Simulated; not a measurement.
Starting geometry of a relaxation: [H9Si4]+ (intended: bonds 9 H–Si, 3 Si–Si), torsions set: Si1-Si2-Si3-Si4 = 0 deg, Si2-Si3-Si4-H11 = 90 deg.

```xyz
13

Si     2.2994     1.4590    -0.8026
Si     1.0392    -0.5479    -0.7989
Si    -0.9799    -1.4754     0.0359
Si    -2.2054     0.0834     1.3113
H      3.6519     1.2554    -1.3328
H      2.3407     1.9429     0.5796
H      1.5276     2.3684    -1.6578
H      1.7272    -1.4922    -1.6961
H     -1.6227    -2.0275    -1.1713
H     -0.4676    -2.6468     0.7713
H     -3.1219     0.8263     0.4585
H     -2.9320    -0.7067     2.3104
H     -1.2562     0.9610     1.9923
```
Charge +1, spin multiplicity 1.

The numbers are results of PBE0/def2-TZVP, restricted, not measurements.

After 68 energy evaluations the energy has fallen by 20.0 kcal/mol and it rearranges. Against the intended bonding: Newly counted as bonds: Si2–H13 (3.92 → 1.68 Å). The end point (C1): minimum.

Final geometry:
Distances (Å): Si1–Si2 2.361, Si1–H5 1.480, Si1–H6 1.480, Si1–H7 1.479, Si2–Si3 2.334, Si2–H8 1.484, Si2–H13 1.681, Si3–Si4 2.316, Si3–H9 1.475, Si3–H10 1.475, Si4–H11 1.477, Si4–H12 1.478, Si4–H13 1.675; angles (°): Si2–Si1–H5 104.1, Si2–Si1–H6 105.4, Si2–Si1–H7 107.0, H5–Si1–H6 112.7, H5–Si1–H7 113.5, H6–Si1–H7 113.2, Si1–Si2–Si3 126.0, Si1–Si2–H8 120.6, Si1–Si2–H13 98.2, Si3–Si2–H8 111.4, Si3–Si2–H13 91.8, H8–Si2–H13 93.7, Si2–Si3–Si4 70.0, Si2–Si3–H9 114.8, Si2–Si3–H10 115.2, Si4–Si3–H9 114.9, Si4–Si3–H10 113.7, H9–Si3–H10 118.8, Si3–Si4–H11 121.2, Si3–Si4–H12 120.1, Si3–Si4–H13 92.6, H11–Si4–H12 116.8, H11–Si4–H13 96.8, H12–Si4–H13 94.6, Si2–H13–Si4 105.2.

On the way the run lingered on a plateau 13.8 kcal/mol above its end. Bonds are judged by distance (1.2 times the sum of covalent radii, 1.32 for bridging hydrogen, 1.5 where pieces are held stiffly; atoms across a flat four-ring of two O, N, S or halogen bridges, and doubly bridged s-block atoms, are not joined).
